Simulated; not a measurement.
Reaction (formal exchange of groups at the Si–Cl bond): `Cl[SiH2]I` + `C[SiH3]` → `[SiH3]C[SiH2]I` + HCl

Program: an electronic-structure code. Geometries: PBE0-D4/def2-TZVP. ΔE: electronic, gas phase. CBS: MP2 limit from def2 TZ/QZ plus the TZ coupled-cluster correction, frozen cores. This one scheme is used for every species. DFT in def2-TZVPP. B3LYP here is the variant with VWN-RPA as its local correlation; programs differ in this. Elements past krypton have def2 core potentials. For I outer-core shells are correlated without core-valence functions, which leaves a few kJ/mol of doubt a bond. One conformer a species, not always the lowest.

```tsv
level	ΔE (kJ/mol)	difference from CCSD(T)/CBS
PBE0-D4	81.9	0.9
PBE	86.0	5.0
r2SCAN	87.6	6.6
B3LYP	91.8	10.8
HF/def2-TZVPP	95.4	14.4
CCSD/def2-TZVPP	79.1	-1.9
HF/def2-QZVPP	95.7	14.7
MP2/def2-QZVPP	82.7	1.7
HF/CBS(def2)	95.8	14.8
MP2/CBS(def2)	84.1	3.1
CCSD(T)/CBS	81.0	0
```

Largest T1 diagnostic among the species: 0.010.

In def2-TZVPP, CCSD(T) changes the Hartree–Fock value by −18.0 kJ/mol (the triples alone add −1.7 kJ/mol) and MP2 changes it by −14.8 kJ/mol. The D4 term adds −6.4 kJ/mol with B3LYP and −3.9 kJ/mol with PBE0; it sums over pairs of atoms, weighted by their polarisabilities, and B3LYP, whose exchange is more repulsive, gets the larger term.

CCSD(T)/CBS has its own doubt, a few kJ/mol and more with outer-core shells, so smaller differences from it don't rank the levels.

Wall-clock times of runs on species here (2 to 11 atoms): CCSD(T)/def2-QZVPP single point, 0.95 s on 2 threads; PBE0-D4/def2-TZVP relaxation (4 runs), 0.65 to 24 s each on 2 to 4 threads; CCSD(T)/def2-TZVPP single point (4 runs), 0.25 s to 4.3 min each on 2 to 4 threads; MP2/def2-QZVPP single point (2 runs), 6 to 35 s each on 2 to 4 threads. They ran on Arm Neoverse V1 or Arm Neoverse V2 (where recorded). Some hosts were shared, and the program was a development build.
